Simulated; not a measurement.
Reactions of FH₅N₂Si, SMILES `N[SiH](N)F`.

Isolated molecules relaxed with PBE0-D4/def2-TZVP; ΔE leaves out vibrations. CCSD(T)/CBS is the MP2 limit (def2-TZVPP, def2-QZVPP) plus CCSD(T) − MP2 in def2-TZVPP, frozen cores. This one scheme is used for every species. Double bonds are as drawn, so ΔE can hold a change between cis and trans. DFT in def2-TZVPP. Open shells (•) are unrestricted, without spin–orbit coupling. Elements past krypton have def2 core potentials. For Br, In outer-core shells are correlated without core-valence functions, which leaves a few kJ/mol of doubt a bond. Scalar relativity is left out up to krypton. Each species was taken in one conformer, which may not be the lowest.

| reaction | ωB97X-V (kJ/mol) |
| --- | --- |
| `N[SiH](N)F` + `F[C](F)F`• → `[NH][SiH](N)F`• + `FC(F)F` | 35 |
| `N[SiH](N)F` + `C[NH][In]([Cl])[Cl]` → `CN[SiH](N)F` + `[NH2][In]([Cl])[Cl]` | -3 |
| `N[SiH](N)F` + `[SiH3]`• → `[NH][SiH](N)F`• + SiH₄ | 96 |
| `N[SiH](N)F` + `N=C([SiH3])O[SiH3]` → `N[SiH](N)O[SiH3]` + `N=C(F)[SiH3]` | 52 |
| `N[SiH](N)F` + `O[SiH3]` → `N[SiH](N)O[SiH3]` + H–F | 32 |
| `N[SiH](N)F` + `C[SiH](Cl)Br` → `N[SiH](F)Br` + `C[SiH](N)Cl` | 6 |
| `N[SiH](N)F` + `B/C=C/CC` → `B/C=C\[SiH](N)F` + `CCN` | 128 |
| `N[SiH](N)F` + `CNC` → `CN(C)[SiH](N)F` + NH₃ | -1 |

Give the CCSD(T)/CBS values in the same order. (Best estimate.)

Computed: 35, -1, 107, 56, 26, 8, 131, -3 kJ/mol.

Largest T1 diagnostic: 0.015, for `[SiH3]`•.

Wall times of runs on species here (2 to 15 atoms): PBE0-D4/def2-TZVPP single point (23 runs), 0.15 to 8.5 s each on 2 to 4 threads, plus one NVIDIA H100 GPU for 2 of the runs; PBE0-D4/def2-TZVP vibrational analysis (18 runs), 1.2 s to 3.8 min each on 2 to 4 threads, plus one NVIDIA H100 GPU for one of the runs. They ran on various AMD EPYC, Arm Neoverse and Intel Xeon processors (where recorded). Some hosts and some GPUs were shared with other jobs. The program was a development build.
